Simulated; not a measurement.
Cost and result for the atomization energy of C2H8AlNO (13 atoms, 13 bonds).

```xyz
13

C    -1.1156    0.4138    0.8740
N    -0.5525   -0.2588   -0.2915
C     0.8085    0.2791   -0.7810
O     1.1289    1.5415   -0.3076
Al    1.0072   -1.4841    0.0478
H    -0.3675    0.4530    1.6653
H    -1.9731   -0.1555    1.2352
H    -1.4284    1.4380    0.6537
H    -1.2395   -0.3371   -1.0305
H     0.7613    0.2397   -1.8739
H     0.7013    2.2159   -0.8461
H     1.0788   -2.7091   -0.9630
H     1.1908   -1.6363    1.6176
```

Total charge 0; spin multiplicity 1. The bonds changed during the relaxation, so this is another structure than the one it started from. The structure was optimised at the PBE0-D4/def2-TZVP level. It is one conformer, not always the lowest. Program: an electronic-structure code. All runs use 4 threads of an Arm Neoverse V2 on a shared host. Times are those of one run each, without the atoms' runs, and a repeat can differ threefold. Electronic energies, without spin–orbit coupling; frozen cores. CCSD(T)/CBS adds CCSD(T) − MP2 in def2-TZVPP to the MP2 limit, and its time is that of the two runs behind it. T1 = 0.011. B3LYP takes the VWN-RPA correlation (the form of Gaussian; ORCA's B3LYP/G).

CCSD(T)/CBS is a level of theory with its own doubt, some kJ/mol a heavy atom from the limit and from the frozen cores, so smaller differences don't rank the functionals.

```tsv
level	functions	wall time	atomization (kcal/mol)	difference from CCSD(T)/CBS	per bond
PBE-D4/def2-TZVPP (with forces)	278	2.4 s	1095.6	19.1	1.5
PBE0-D4/def2-TZVPP	278	2.7 s	1074.6	-1.9	-0.1
B3LYP-D4/def2-TZVPP (with forces)	278	4.5 s	1076.0	-0.5	0.0
r2SCAN-D4/def2-TZVPP (with forces)	278	4.5 s	1075.5	-1.0	-0.1
B2PLYP/def2-TZVPP	278	5.5 s	1062.3	-14.2	-1.1
ωB97X-V/def2-TZVPP	278	7.5 s	1080.2	3.7	0.3
ωB97M-V/def2-TZVPP (with forces)	278	11 s	1080.0	3.5	0.3
MP2/def2-QZVPP	538	24 s	1076.8	0.3	0.0
CCSD(T)/def2-TZVPP	278	2.9 min	1046.7	-29.8	-2.3
CCSD(T)/CBS(def2)	–	3.3 min	1076.5	0.0	0.0
```

The D4 term adds +9.8 kcal/mol with B3LYP and +5.1 kcal/mol with PBE0; it sums over pairs of atoms, weighted by their polarisabilities, and B3LYP, whose exchange is more repulsive, gets the larger term. From PBE to PBE0 (25 % exact exchange), in def2-TZVPP and without D4, the atomization energy moves by −20.0 kcal/mol: exact exchange takes away binding that semilocal exchange gives to molecules. In def2-TZVPP, CCSD(T) changes the Hartree–Fock value by +291.4 kcal/mol (the triples alone add +15.9 kcal/mol) and MP2 changes it by +303.8 kcal/mol; breaking electron pairs costs correlation energy, which Hartree–Fock lacks.
